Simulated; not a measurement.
Reactions of C3H8F2OSi (`CC(C)O[SiH](F)F`).

Program: an electronic-structure code. Geometries: PBE0-D4/def2-TZVP. ΔE: electronic, gas phase. CBS: MP2 limit from def2 TZ/QZ plus the TZ coupled-cluster correction, frozen cores. This one scheme is used for every species, atoms too. DFT in def2-TZVPP. B3LYP here is the variant with VWN-RPA as its local correlation; programs differ in this. No spin–orbit coupling; open shells (•) take unrestricted orbitals. Spin–orbit coupling would lower the free atoms: a little for C, F, O, Si. Bonds to Ga are less sure, by a few kJ/mol each and by 10 to 20 or more in all where they break to atoms, as the def2 sets lack core-valence functions. Scalar relativity is left out up to krypton. Each species was taken in one conformer, which may not be the lowest.

```csv
reaction,CCSD(T)/CBS(def2) (kcal/mol)
`CC(C)O[SiH](F)F` + `[AlH2][SH]` → `C[CH](C)[AlH][SH]` + `O[SiH](F)F`,?
`CC(C)O[SiH](F)F` + `BC(C)C` → `CC(C)[SiH](F)F` + `BOC(C)C`,-8.7
`CC(C)O[SiH](F)F` + `O[SiH2]O[SiH2]Cl` → `O[SiH2]O[SiH](F)F` + `CC(C)O[SiH2]Cl`,?
`CC(C)O[SiH](F)F` → F₂ + `CC(C)O[SiH]`,249.4
`CC(C)O[SiH](F)F` + `[OH][GaH][F]` → `CC(C)[O][GaH][F]` + `O[SiH](F)F`,-1.8
`CC(C)O[SiH](F)F` + HCl → `CC(C)O[SiH](F)Cl` + H–F,10.5
`CC(C)O[SiH](F)F` → `CC(C)[O]`• + `F[SiH]F`•,?
`CC(C)O[SiH](F)F` + `O[SiH](O)[SiH3]` → `O[SiH](O)[SiH](F)F` + `CC(C)O[SiH3]`,13.1
`CC(C)O[SiH](F)F` → 3 C• + 2 F• + 8 H• + O• + Si•,1471.1
`CC(C)O[SiH](F)F` + `BO[SiH2]F` → `F[SiH2]O[SiH](F)F` + `BOC(C)C`,-8.5
```

**Question.** Fill in the missing values. (Best estimate.)

**Answer.** Computed: `CC(C)O[SiH](F)F` + `[AlH2][SH]` → `C[CH](C)[AlH][SH]` + `O[SiH](F)F`: -12.4 kcal/mol; `CC(C)O[SiH](F)F` + `O[SiH2]O[SiH2]Cl` → `O[SiH2]O[SiH](F)F` + `CC(C)O[SiH2]Cl`: -1.1 kcal/mol; `CC(C)O[SiH](F)F` → `CC(C)[O]`• + `F[SiH]F`•: +132.5 kcal/mol.

Largest T1 diagnostic: 0.017, for `CC(C)[O]`•.

Wall times of runs on species here (2 to 15 atoms): PBE0-D4/def2-TZVPP single point (24 runs), 0.15 to 12 s each on 2 to 4 threads, plus one NVIDIA H100 GPU for 5 of the runs; PBE0-D4/def2-TZVP vibrational analysis (18 runs), 1.2 s to 5.3 min each on 2 to 4 threads, plus one NVIDIA H100 GPU for 2 of the runs. They ran on various AMD EPYC, Arm Neoverse and Intel Xeon processors (where recorded). Some hosts and some GPUs were shared, so the times are rough. The program was a development build.
